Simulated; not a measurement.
Consider the formal exchange of groups at the Sn–C bond: `C=[CH][SnH2][CH3]` + `F/C=C(\F)Cl` → `C=[CH][SnH2][F]` + `C/C(Cl)=C/F`.

Gas-phase electronic energies from the program, PBE0-D4/def2-TZVP geometries. CBS: MP2 limit from def2 TZ/QZ plus the TZ coupled-cluster correction, frozen cores. This one scheme is used for every species. Double bonds are as drawn, so ΔE can hold a change between cis and trans. Functionals use def2-TZVPP. Elements past krypton have def2 core potentials. For Sn outer-core shells are correlated without core-valence functions, which leaves a few kJ/mol of doubt a bond. One conformer a species, not always the lowest.

CCSD(T)/CBS gives -151.5 kJ/mol.

Question: Another level gave -150.0 kJ/mol. Which?
A. HF/def2-TZVPP
B. MP2/def2-TZVPP
C. ωB97M-V/def2-TZVPP
D. PBE-D4/def2-TZVPP

Answer: B. MP2/def2-TZVPP -150.0, HF/def2-TZVPP -160.3, PBE-D4 -138.7, ωB97M-V -145.5 kJ/mol.

Largest T1 diagnostic among the species: 0.013.

In def2-TZVPP, CCSD(T) changes the Hartree–Fock value by +17.4 kJ/mol (the triples alone add +1.9 kJ/mol) and MP2 changes it by +10.3 kJ/mol.

CCSD(T)/CBS has its own doubt, a few kJ/mol and more with outer-core shells, so smaller differences from it don't rank the levels.

Wall-clock times of runs on species here (6 to 12 atoms): PBE-D4/def2-TZVPP single point (4 runs), 0.7 to 2.8 s each; PBE0-D4/def2-TZVP vibrational analysis (3 runs), 32 s to 1.9 min each. They ran on 2 to 4 threads of various AMD EPYC and Intel Xeon processors (where recorded). Some hosts were shared with other jobs. The program was a development build.
